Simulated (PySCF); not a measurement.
# Diatomic cations of B with the halogens

PBE0 with double-zeta basis sets in PySCF, for the lowest determinant that a PBE0 search found; no spin–orbit coupling. De refers to high-spin ground-configuration atoms (the charge goes to the atom of lower measured ionisation energy or higher electron affinity, which is not always the lowest computed limit). A positive dipole points towards B; it is taken about the centre of mass and depends on that origin.

| M | basis | charged atom | state (unpaired electrons) | Re (Å) | ωe (cm⁻¹) | De (eV) | μ (D) |
| --- | --- | --- | --- | --- | --- | --- | --- |
| F | aug-pcseg-1 | B+ | doublet (σ ↑) | 1.222 | 1667 | 5.32 | 3.44 |
| Cl | aug-cc-pVDZ/aug-cc-pV(D+d)Z | B+ | doublet (σ ↑) | 1.606 | 1149 | 4.18 | 2.76 |
| Br | pcseg-1 | B+ | doublet (σ ↑) | 1.754 | 953 | 3.57 | 3.47 |
| I | x2c-SVPall | B+ | doublet (σ ↑) | 1.959 | 819 | 3.50 | 2.95 |
| At | def2-SVP | B+ | doublet (σ ↑) | 2.058 | 737 | n/a | 2.77 |

The shortest bond is that of BF⁺ (1.222 Å), the longest that of BAt⁺ (2.058 Å).

The rows differ in basis set, which adds steps of its own.

Down a group the atoms grow and get heavier, so bonds lengthen and wavenumbers fall; this series shows no clear exception.

Spin–orbit coupling is left out, which matters for elements this heavy, above all for dissociation energies. For an ion De counts to the pair picked by the measured ionisation energies or electron affinities, which need not be the lowest pair at this level. States were picked by a PBE0 search and need not be the measured ground states.
